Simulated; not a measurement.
The gradient vanishes at this geometry of Hf2O4.

```xyz
6

Hf     0.0000     0.0000     1.2218
O      1.6279     0.0000     0.0000
O      0.0000     1.6279     0.0000
O     -1.6279     0.0000     0.0000
O      0.0000    -1.6279     0.0000
Hf     0.0000     0.0000    -1.2218
```
Charge 0, spin multiplicity 1.

**Question.** A frequency calculation with PBE0-D3(BJ)/def2-TZVP with def2 ECPs, restricted as run follows. What does it show?

**Answer.** Saddle of order 3, 440i, 238i, 238i cm⁻¹. Modes (cm⁻¹): 440i, 238i, 238i, 334, 396, 396, 437, 552, 608, 645, 645, 726. The lowest imaginary mode moves mainly O2, O3, O4, O5. Stepping along it and relaxing lowers the energy by 17.7 kcal/mol: the network is kept, and the end is three-dimensional, 9 bonds (2 Hf with 5 neighbours, 4 O with 2 neighbours) (that point against this one: Hf–O 1.87/2.30 against 2.04 Å; Hf–Hf 2.58 against 2.44 Å; sorted bond angles differing by up to 17°), and the point group is then D2d (saddle of order 2, 180i, 180i cm⁻¹). Further pushes lead 103.1 kcal/mol lower still, to a minimum (three-dimensional, 6 bonds (2 Hf with 3 neighbours, 2 O with 1 neighbour, 2 O with 2 neighbours); C2v). The finite-difference Hessian keeps the D3 coordination weights fixed. Spin–orbit coupling is left out, which matters for heavy atoms. The multiplicity was held at 1; other spin states were not compared, and one may lie lower.
